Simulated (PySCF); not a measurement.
CH4AlFS, singlet, geometry from GFN2-xTB (such geometries of metal compounds can be far from the true shape).

Here is a job for PySCF.
```python
from pyscf import gto, scf, ci

mol = gto.M(
    atom='''
Al    0.456183    0.084068    0.878073
F    -0.073307    0.181246    2.431286
H     1.962646    0.127285    0.681673
S    -0.818375   -0.099130   -0.892552
C     0.566961   -0.137658   -2.106960
H     1.142128    0.782335   -2.052599
H     0.106295   -0.229448   -3.084751
H     1.210552   -0.992254   -1.918245
''',
    basis='def2-svp',
    charge=0,
    spin=0,
    verbose=4,
    max_memory=1800,
)

mf = scf.RHF(mol)
mf.kernel()

myci = ci.CISD(mf, frozen=12)
myci.kernel()
print('E(CISD) = %.10f' % myci.e_tot)
```

Question: What does this run give for the SCF-reference HOMO-LUMO gap, SCF-reference Mulliken (on the basis functions themselves) charges in atom order, SCF-reference HOMO energy?

Answer: 
```
Item                                                                                                                                                   Result
--------------------------------------------------------------------------------  ---------------------------------------------------------------------------
SCF-reference HOMO-LUMO gap                                                                                                                          12.01 eV
SCF-reference Mulliken (on the basis functions themselves) charges in atom order  Al1 1.09, F2 -0.53, H3 -0.26, S4 -0.43, C5 -0.11, H6 0.08, H7 0.09, H8 0.08
SCF-reference HOMO energy                                                                                                                           -10.03 eV
```
